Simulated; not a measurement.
**Nudged elastic band run: CH₆ClFN₂Si**

The input (input.yaml):

```yaml
crystal:
  periodic: [false, false, false]
  atoms:
    - { symbol: "N", position_ang: [-1.4248, -0.8691, -0.4885] }
    - { symbol: C, position_ang: [-0.4772, -0.8861, 0.5673] }
    - { symbol: F, position_ang: [-1.1882, -0.8684, 1.7296] }
    - { symbol: Si, position_ang: [0.8192, 0.5607, 0.5089] }
    - { symbol: "N", position_ang: [1.2647, 0.8933, -1.1083] }
    - { symbol: Cl, position_ang: [-0.0781, 2.3086, 1.2072] }
    - { symbol: H, position_ang: [-2.16, -1.5159, -0.2801] }
    - { symbol: H, position_ang: [-1.0001, -1.0952, -1.3826] }
    - { symbol: H, position_ang: [0.0659, -1.8191, 0.5551] }
    - { symbol: H, position_ang: [1.9764, 0.2996, 1.3244] }
    - { symbol: H, position_ang: [1.8321, 1.7361, -1.0175] }
    - { symbol: H, position_ang: [0.4472, 1.2003, -1.5816] }
basis:
  gaussian: { orbitals: def2-SVP }
hamiltonian:
  xc: pbe
  dispersion: d4
neb:
  order_check: false
  images: 9
  f_tol: 0.05
  max_iterations: 60
  final_atoms:
    - { symbol: "N", position_ang: [-1.4248, -0.8691, -0.4885] }
    - { symbol: C, position_ang: [-0.4772, -0.8861, 0.5673] }
    - { symbol: F, position_ang: [0.75456, -0.91314, -0.01478] }
    - { symbol: Si, position_ang: [-0.6982, -2.35219, 1.82389] }
    - { symbol: "N", position_ang: [-2.35912, -2.66299, 2.08689] }
    - { symbol: Cl, position_ang: [0.06472, -4.09768, 0.97587] }
    - { symbol: H, position_ang: [-2.16, -1.5159, -0.2801] }
    - { symbol: H, position_ang: [-1.0001, -1.0952, -1.3826] }
    - { symbol: H, position_ang: [-0.53296, 0.03816, 1.12249] }
    - { symbol: H, position_ang: [-0.00816, -2.12423, 3.06655] }
    - { symbol: H, position_ang: [-2.34354, -3.51625, 2.64564] }
    - { symbol: H, position_ang: [-2.74637, -2.94837, 1.21788] }
  initial_path:
    images:
      - { positions_ang: [[-1.4248, -0.8691, -0.4885], [-0.4772, -0.8861, 0.5673], [-1.1882, -0.8684, 1.7296], [0.8192, 0.5607, 0.5089], [1.2647, 0.8933, -1.1083], [-0.0781, 2.3086, 1.2072], [-2.16, -1.5159, -0.2801], [-1.0001, -1.0952, -1.3826], [0.0659, -1.8191, 0.5551], [1.9764, 0.2996, 1.3244], [1.8321, 1.7361, -1.0175], [0.4472, 1.2003, -1.5816]] }
      - { positions_ang: [[-1.38863868, -0.8989347, -0.51946055], [-0.45311227, -0.90545715, 0.5464951], [-1.17629071, -0.90480863, 1.70051223], [0.81875956, 0.56168332, 0.50809199], [1.27583595, 0.9088982, -1.10230292], [-0.11408881, 2.29043501, 1.20275781], [-2.12924961, -1.29111403, -0.3186748], [-1.11839484, -1.26729002, -1.27019125], [0.10499833, -1.82888644, 0.53682674], [1.97031376, 0.31577807, 1.33524732], [1.82777992, 1.75990307, -1.00199492], [0.4591874, 1.2045933, -1.58340675]] }
      - { positions_ang: [[-1.35247736, -0.92876939, -0.55042109], [-0.42902454, -0.92481429, 0.5256902], [-1.16438142, -0.94121726, 1.67142445], [0.81831912, 0.56266664, 0.50728398], [1.2869719, 0.92449639, -1.09630583], [-0.15007763, 2.27227001, 1.19831563], [-2.09849921, -1.06632806, -0.3572496], [-1.23668968, -1.43938003, -1.1577825], [0.14409666, -1.83867288, 0.51855349], [1.96422752, 0.33195613, 1.34609464], [1.82345985, 1.78370614, -0.98648985], [0.4711748, 1.20888659, -1.58521351]] }
      - { positions_ang: [[-1.31631605, -0.95860409, -0.58138164], [-0.40493681, -0.94417144, 0.50488529], [-1.15247213, -0.97762588, 1.64233668], [0.81787867, 0.56364996, 0.50647597], [1.29810785, 0.94009459, -1.09030875], [-0.18606644, 2.25410502, 1.19387344], [-2.06774882, -0.84154209, -0.3958244], [-1.35498452, -1.61147005, -1.04537376], [0.183195, -1.84845932, 0.50028023], [1.95814128, 0.3481342, 1.35694196], [1.81913977, 1.80750921, -0.97098477], [0.4831622, 1.21317989, -1.58702026]] }
      - { positions_ang: [[-1.28015473, -0.98843879, -0.61234219], [-0.38084908, -0.96352859, 0.48408039], [-1.14056284, -1.01403451, 1.6132489], [0.81743823, 0.56463328, 0.50566796], [1.30924379, 0.95569279, -1.08431166], [-0.22205526, 2.23594003, 1.18943125], [-2.03699842, -0.61675612, -0.4343992], [-1.47327936, -1.78356007, -0.93296501], [0.22229333, -1.85824577, 0.48200697], [1.95205504, 0.36431226, 1.36778928], [1.81481969, 1.83131229, -0.95547969], [0.4951496, 1.21747319, -1.58882701]] }
      - { positions_ang: [[-1.24399341, -1.01827348, -0.64330274], [-0.35676135, -0.98288573, 0.46327549], [-1.12865355, -1.05044314, 1.58416113], [0.81699779, 0.56561661, 0.50485996], [1.32037974, 0.97129099, -1.07831458], [-0.25804407, 2.21777503, 1.18498907], [-2.00624803, -0.39197015, -0.472974], [-1.5915742, -1.95565009, -0.82055626], [0.26139166, -1.86803221, 0.46373372], [1.9459688, 0.38049033, 1.3786366], [1.81049961, 1.85511536, -0.93997462], [0.507137, 1.22176649, -1.59063376]] }
      - { positions_ang: [[-1.28015473, -0.98843879, -0.61234219], [-0.38084908, -0.96352859, 0.48408039], [-0.75201084, -1.02298251, 1.2643729], [0.51395823, -0.01794472, 0.76866596], [0.58447979, 0.24443479, -0.44527366], [-0.19349126, 0.95468403, 1.14316525], [-2.03699842, -0.61675612, -0.4343992], [-1.47327936, -1.78356007, -0.93296501], [0.10252133, -1.48679377, 0.59548497], [1.55514304, -0.12045374, 1.71621928], [0.97969169, 0.78084229, -0.22285169], [-0.1435644, 0.38773919, -1.02893101]] }
      - { positions_ang: [[-1.31631605, -0.95860409, -0.58138164], [-0.40493681, -0.94417144, 0.50488529], [-0.37536813, -0.99552188, 0.94458468], [0.21091867, -0.60150604, 1.03247197], [-0.15142015, -0.48242141, 0.18776725], [-0.12893844, -0.30840698, 1.10134144], [-2.06774882, -0.84154209, -0.3958244], [-1.35498452, -1.61147005, -1.04537376], [-0.056349, -1.10555532, 0.72723623], [1.16431728, -0.6213978, 2.05380196], [0.14888377, -0.29343079, 0.49427123], [-0.7942658, -0.44628811, -0.46722826]] }
      - { positions_ang: [[-1.35247736, -0.92876939, -0.55042109], [-0.42902454, -0.92481429, 0.5256902], [0.00127458, -0.96806126, 0.62479645], [-0.09212088, -1.18506736, 1.29627798], [-0.8873201, -1.20927761, 0.82080817], [-0.06438563, -1.57149799, 1.05951763], [-2.09849921, -1.06632806, -0.3572496], [-1.23668968, -1.43938003, -1.1577825], [-0.21521934, -0.72431688, 0.85898749], [0.77349152, -1.12234187, 2.39138464], [-0.68192415, -1.36770386, 1.21139415], [-1.4449672, -1.28031541, 0.09447449]] }
      - { positions_ang: [[-1.38863868, -0.8989347, -0.51946055], [-0.45311227, -0.90545715, 0.5464951], [0.37791729, -0.94060063, 0.30500823], [-0.39516044, -1.76862868, 1.56008399], [-1.62322005, -1.9361338, 1.45384908], [0.00016719, -2.83458899, 1.01769381], [-2.12924961, -1.29111403, -0.3186748], [-1.11839484, -1.26729002, -1.27019125], [-0.37408967, -0.34307844, 0.99073874], [0.38266576, -1.62328593, 2.72896732], [-1.51273208, -2.44197693, 1.92851708], [-2.0956686, -2.1143427, 0.65617725]] }
      - { positions_ang: [[-1.4248, -0.8691, -0.4885], [-0.4772, -0.8861, 0.5673], [0.75456, -0.91314, -0.01478], [-0.6982, -2.35219, 1.82389], [-2.35912, -2.66299, 2.08689], [0.06472, -4.09768, 0.97587], [-2.16, -1.5159, -0.2801], [-1.0001, -1.0952, -1.3826], [-0.53296, 0.03816, 1.12249], [-0.00816, -2.12423, 3.06655], [-2.34354, -3.51625, 2.64564], [-2.74637, -2.94837, 1.21788]] }
```

Run as:

```bash
$ dft run input.yaml --threads 2 --pin off --max-ram 3072MiB --backend cpu --events-out ev --progress --plain --runs-dir out
```

Output, in part (warnings, iteration lines):

```
WARN: NEB end point (image 0): max|allowed force component| = 1.657e0 eV/Å (the criterion of neb.relax_end_points is 1.000e-2). That is over neb.f_tol: it is no minimum, so the barrier can be far off. Relax it first
WARN: NEB end point (image 10): max|allowed force component| = 1.547e0 eV/Å (the criterion of neb.relax_end_points is 1.000e-2). That is over neb.f_tol: it is no minimum, so the barrier can be far off. Relax it first
NEB iter   1: max|band force component| = 5.329e3 eV/Å  barrier→ = 1832.5450 eV  barrier← = 1832.4191 eV  Δτ_max = 0.2000 Å  (454 SCF iters)
NEB iter   2: max|band force component| = 1.356e3 eV/Å  barrier→ = 934.0181 eV  barrier← = 933.8922 eV  Δτ_max = 0.1993 Å  (322 SCF iters)
NEB iter   3: max|band force component| = 9.200e2 eV/Å  barrier→ = 542.1111 eV  barrier← = 541.9852 eV  Δτ_max = 0.2000 Å  (312 SCF iters)
NEB iter   4: max|band force component| = 5.748e2 eV/Å  barrier→ = 334.5731 eV  barrier← = 334.4473 eV  Δτ_max = 0.2000 Å  (306 SCF iters)
NEB iter   5: max|band force component| = 3.571e2 eV/Å  barrier→ = 186.0293 eV  barrier← = 185.9034 eV  Δτ_max = 0.2000 Å  (311 SCF iters)
NEB iter   6: max|band force component| = 2.001e2 eV/Å  barrier→ = 95.3353 eV  barrier← = 95.2095 eV  Δτ_max = 0.2000 Å  (357 SCF iters)
NEB iter   7: max|band force component| = 9.610e1 eV/Å  barrier→ = 46.2283 eV  barrier← = 46.1024 eV  Δτ_max = 0.2000 Å  (331 SCF iters)
NEB iter   8: max|band force component| = 4.853e1 eV/Å  barrier→ = 24.6518 eV  barrier← = 24.5259 eV  Δτ_max = 0.2000 Å  (319 SCF iters)
NEB iter   9: max|band force component| = 2.459e1 eV/Å  barrier→ = 14.4083 eV  barrier← = 14.2824 eV  Δτ_max = 0.2000 Å  (315 SCF iters)
NEB iter  10: max|band force component| = 1.246e1 eV/Å  barrier→ = 10.2981 eV  barrier← = 10.1722 eV  Δτ_max = 0.2000 Å  (319 SCF iters)
NEB iter  11: max|band force component| = 5.913e0 eV/Å  barrier→ = 7.9186 eV  barrier← = 7.7927 eV  Δτ_max = 0.2000 Å  (315 SCF iters)
NEB iter  12: max|band force component| = 3.665e0 eV/Å  barrier→ = 7.0209 eV  barrier← = 6.8950 eV  Δτ_max = 0.2000 Å  (310 SCF iters)
NEB iter  13: max|band force component| = 3.607e0 eV/Å  barrier→ = 6.7473 eV  barrier← = 6.6215 eV  Δτ_max = 0.2000 Å  (306 SCF iters)
NEB iter  14: max|band force component| = 4.037e0 eV/Å  barrier→ = 6.2185 eV  barrier← = 6.0926 eV  Δτ_max = 0.1020 Å  (305 SCF iters)
NEB iter  15: max|band force component| = 3.069e0 eV/Å  barrier→ = 5.7217 eV  barrier← = 5.5958 eV  Δτ_max = 0.1011 Å  (299 SCF iters)
NEB iter  16: max|band force component| = 2.142e0 eV/Å  barrier→ = 5.3147 eV  barrier← = 5.1888 eV  Δτ_max = 0.1018 Å  (293 SCF iters)
NEB iter  17: max|band force component| = 1.758e0 eV/Å  barrier→ = 5.0019 eV  barrier← = 4.8760 eV  Δτ_max = 0.1008 Å  (287 SCF iters)
NEB iter  18: max|band force component| = 1.576e0 eV/Å  barrier→ = 4.7770 eV  barrier← = 4.6512 eV  Δτ_max = 0.1015 Å  (274 SCF iters)
NEB iter  19: max|band force component| = 1.273e0 eV/Å  barrier→ = 4.7316 eV  barrier← = 4.6057 eV  Δτ_max = 0.1040 Å  (281 SCF iters)
NEB iter  20: max|band force component| = 1.915e0 eV/Å  barrier→ = 4.6453 eV  barrier← = 4.5195 eV  Δτ_max = 0.1000 Å  (297 SCF iters)
NEB iter  21: max|band force component| = 1.410e0 eV/Å  barrier→ = 4.6332 eV  barrier← = 4.5073 eV  Δτ_max = 0.2000 Å  (288 SCF iters)
NEB iter  22: max|band force component| = 1.415e0 eV/Å  barrier→ = 4.7109 eV  barrier← = 4.5850 eV  Δτ_max = 0.2000 Å  (301 SCF iters)
NEB iter  23: max|band force component| = 2.801e0 eV/Å  barrier→ = 4.7808 eV  barrier← = 4.6550 eV  Δτ_max = 0.1004 Å  (303 SCF iters)
NEB iter  24: max|band force component| = 2.994e0 eV/Å  barrier→ = 4.6447 eV  barrier← = 4.5188 eV  Δτ_max = 0.1004 Å  (290 SCF iters)
NEB iter  25: max|band force component| = 2.989e0 eV/Å  barrier→ = 4.5574 eV  barrier← = 4.4315 eV  Δτ_max = 0.2000 Å  (288 SCF iters)
NEB iter  26: max|band force component| = 2.608e0 eV/Å  barrier→ = 3.9594 eV  barrier← = 3.8336 eV  Δτ_max = 0.1012 Å  (312 SCF iters)
NEB iter  27: max|band force component| = 3.080e0 eV/Å  barrier→ = 4.2137 eV  barrier← = 4.0878 eV  Δτ_max = 0.0502 Å  (293 SCF iters)
NEB iter  28: max|band force component| = 2.845e0 eV/Å  barrier→ = 4.2779 eV  barrier← = 4.1520 eV  Δτ_max = 0.1021 Å  (282 SCF iters)
NEB iter  29: max|band force component| = 2.340e0 eV/Å  barrier→ = 4.4674 eV  barrier← = 4.3416 eV  Δτ_max = 0.2000 Å  (289 SCF iters)
NEB iter  30: max|band force component| = 2.600e0 eV/Å  barrier→ = 4.6357 eV  barrier← = 4.5098 eV  Δτ_max = 0.2000 Å  (300 SCF iters)
NEB iter  31: max|band force component| = 3.519e0 eV/Å  barrier→ = 3.7070 eV  barrier← = 3.5811 eV  Δτ_max = 0.2000 Å  (300 SCF iters)
NEB iter  32: max|band force component| = 4.742e0 eV/Å  barrier→ = 2.8503 eV  barrier← = 2.7245 eV  Δτ_max = 0.1004 Å  (292 SCF iters)
NEB iter  33: max|band force component| = 2.943e0 eV/Å  barrier→ = 2.1359 eV  barrier← = 2.0100 eV  Δτ_max = 0.2000 Å  (273 SCF iters)
NEB iter  34: max|band force component| = 2.221e0 eV/Å  barrier→ = 1.9269 eV  barrier← = 1.8010 eV  Δτ_max = 0.2000 Å  (299 SCF iters)
NEB iter  35: max|band force component| = 2.531e0 eV/Å  barrier→ = 1.8463 eV  barrier← = 1.7205 eV  Δτ_max = 0.2000 Å  (304 SCF iters)
NEB iter  36: max|band force component| = 2.053e0 eV/Å  barrier→ = 1.8720 eV  barrier← = 1.7462 eV  Δτ_max = 0.2000 Å  (293 SCF iters)
NEB iter  37: max|band force component| = 2.530e0 eV/Å  barrier→ = 2.0597 eV  barrier← = 1.9338 eV  Δτ_max = 0.1014 Å  (292 SCF iters)
NEB iter  38: max|band force component| = 1.713e0 eV/Å  barrier→ = 2.2395 eV  barrier← = 2.1136 eV  Δτ_max = 0.2000 Å  (280 SCF iters)
NEB iter  39: max|band force component| = 1.836e0 eV/Å  barrier→ = 2.7728 eV  barrier← = 2.6469 eV  Δτ_max = 0.2000 Å  (291 SCF iters)
NEB iter  40: max|band force component| = 2.219e0 eV/Å  barrier→ = 3.7567 eV  barrier← = 3.6308 eV  Δτ_max = 0.2000 Å  (303 SCF iters)
NEB iter  41: max|band force component| = 2.598e0 eV/Å  barrier→ = 4.5867 eV  barrier← = 4.4608 eV  Δτ_max = 0.1021 Å  (300 SCF iters)
NEB iter  42: max|band force component| = 1.944e0 eV/Å  barrier→ = 5.1839 eV  barrier← = 5.0580 eV  Δτ_max = 0.1010 Å  (273 SCF iters)
NEB iter  43: max|band force component| = 1.509e0 eV/Å  barrier→ = 5.4766 eV  barrier← = 5.3507 eV  Δτ_max = 0.1009 Å  (282 SCF iters)
NEB iter  44: max|band force component| = 1.475e0 eV/Å  barrier→ = 5.4442 eV  barrier← = 5.3183 eV  Δτ_max = 0.0502 Å  (284 SCF iters)
NEB iter  45: max|band force component| = 1.374e0 eV/Å  barrier→ = 5.3050 eV  barrier← = 5.1791 eV  Δτ_max = 0.0514 Å  (277 SCF iters)
NEB iter  46: max|band force component| = 1.327e0 eV/Å  barrier→ = 5.0729 eV  barrier← = 4.9470 eV  Δτ_max = 0.1058 Å  (278 SCF iters)
NEB iter  47: max|band force component| = 1.235e0 eV/Å  barrier→ = 4.6699 eV  barrier← = 4.5441 eV  Δτ_max = 0.1009 Å  (288 SCF iters)
NEB iter  48: max|band force component| = 1.102e0 eV/Å  barrier→ = 4.4261 eV  barrier← = 4.3002 eV  Δτ_max = 0.1002 Å  (273 SCF iters)
NEB iter  49: max|band force component| = 1.037e0 eV/Å  barrier→ = 4.2810 eV  barrier← = 4.1551 eV  Δτ_max = 0.1001 Å  (273 SCF iters)
NEB iter  50: max|band force component| = 8.260e-1 eV/Å  barrier→ = 4.2728 eV  barrier← = 4.1470 eV  Δτ_max = 0.2000 Å  (272 SCF iters)
NEB iter  51: max|band force component| = 1.550e0 eV/Å  barrier→ = 4.1353 eV  barrier← = 4.0094 eV  Δτ_max = 0.1014 Å  (289 SCF iters)
NEB iter  52: max|band force component| = 1.130e0 eV/Å  barrier→ = 3.9320 eV  barrier← = 3.8061 eV  Δτ_max = 0.2000 Å  (274 SCF iters)
NEB iter  53: max|band force component| = 1.208e0 eV/Å  barrier→ = 3.5796 eV  barrier← = 3.4538 eV  Δτ_max = 0.2000 Å  (284 SCF iters)
NEB iter  54: max|band force component| = 8.179e-1 eV/Å  barrier→ = 3.1239 eV  barrier← = 2.9980 eV  Δτ_max = 0.2000 Å  (278 SCF iters)
NEB iter  55: max|band force component| = 8.387e-1 eV/Å  barrier→ = 2.9136 eV  barrier← = 2.7877 eV  Δτ_max = 0.1017 Å  (288 SCF iters)
NEB iter  56: max|band force component| = 7.099e-1 eV/Å  barrier→ = 2.8019 eV  barrier← = 2.6760 eV  Δτ_max = 0.1005 Å  (277 SCF iters)
NEB iter  57: max|band force component| = 6.662e-1 eV/Å  barrier→ = 2.7137 eV  barrier← = 2.5878 eV  Δτ_max = 0.1010 Å  (275 SCF iters)
NEB iter  58: max|band force component| = 6.689e-1 eV/Å  barrier→ = 2.6712 eV  barrier← = 2.5454 eV  Δτ_max = 0.1012 Å  (274 SCF iters)
NEB iter  59: max|band force component| = 5.337e-1 eV/Å  barrier→ = 2.7127 eV  barrier← = 2.5868 eV  Δτ_max = 0.1005 Å  (277 SCF iters)
NEB iter  60: max|band force component| = 5.096e-1 eV/Å  barrier→ = 2.7727 eV  barrier← = 2.6469 eV  CI = image 3  Δτ_max = 0.1010 Å  (279 SCF iters)
Error: NEB band did not converge after 60 iterations: max|band force component| = 5.10e-1 eV/Å (threshold 5.0e-2); raise `neb.max_iterations` in a new run, which can start from the last band evaluated (`neb.initial_path`, with `crystal.atoms` and `neb.final_atoms` set to its first and last images), …
```

The run ended unconverged. The band didn't meet its force threshold, so its energies are provisional: the largest band force was still 0.51 eV/Å, and over the last iterations the top moved between 2.67 and 2.77 eV. Neighbouring images lie up to 3.6 Å apart, so the band is torn or far too coarse. The end points aren't both relaxed to the band's threshold either. Inner images lie below an end point, which means an intermediate or an end that isn't the lowest structure nearby.

Final band (atoms are numbered from 1 in the order of the input):

| image | path coordinate (Å) | energy (eV) | dihedral H7–N1–C2–Si4 (°) |
| --- | --- | --- | --- |
| 0 | 0.00 | 0.00 | -168 |
| 1 | 3.49 | -0.82 | -46 |
| 2 | 6.99 | -0.73 | -71 |
| 3 | 10.48 | 2.77 | -148 |
| 4 | 14.10 | 1.12 | -88 |
| 5 | 17.72 | 0.82 | 143 |
| 6 | 21.34 | 1.28 | 110 |
| 7 | 24.96 | -1.16 | 13 |
| 8 | 28.57 | -0.78 | -30 |
| 9 | 32.19 | -0.79 | -175 |
| 10 | 35.80 | 0.13 | 12 |

Run time: 24 min on 2 threads of Arm Neoverse V1, on a shared host, peak memory 0.26 GiB.
